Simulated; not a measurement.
Reactions of CH$_{5}$BOS, SMILES `CSBO`.

Program: an electronic-structure code. Geometries: PBE0-D4/def2-TZVP. ΔE: electronic, gas phase. CBS: MP2 limit from def2 TZ/QZ plus the TZ coupled-cluster correction, frozen cores. This one scheme is used for every species, atoms too. Open shells (•) are unrestricted, without spin–orbit coupling. Spin–orbit coupling would lower the free atoms: a little for B, C, O, S. Each species was taken in one conformer, which may not be the lowest.

Problem. Order these by ΔE at CCSD(T)/CBS, lowest first. (Estimate.)
A. `CSBO` + `COB(Cl)Cl` → `CSB(C)O` + `OB(Cl)Cl`
B. `CSBO` + H₂ → `BSC` + H₂O
C. `CSBO` + HCl → `CSBCl` + H₂O
D. `CSBO` → `COBS`
E. `CSBO` + `[CH3][Al]([SiH3])[Cl]` → `[CH3][Al]([Cl])[BH]O` + `CS[SiH3]`
F. `CSBO` + `CC(=N)CF` → `CSB(O)CF` + `CC=N`
G. `CSBO` → B• + C• + 5 H• + O• + S•
H. `CSBO` + `C=C(N)S` → `C=C(N)SBO` + CH₃SH

Solution. A (-24.3 kcal/mol), H (-4.9 kcal/mol), F (-0.4 kcal/mol), C (+6.6 kcal/mol), D (+9.1 kcal/mol), E (+14.9 kcal/mol), B (+21.0 kcal/mol), G (+813.3 kcal/mol).

Largest T1 diagnostic: 0.014, for `BSC`.

Wall-clock times of runs on species here: PBE0-D4/def2-TZVP vibrational analysis (16 runs), 0.15 s to 3.2 min each. They ran on 2 to 4 threads of various AMD EPYC, Arm Neoverse and Intel Xeon processors (where recorded). Some shared hosts; development build.
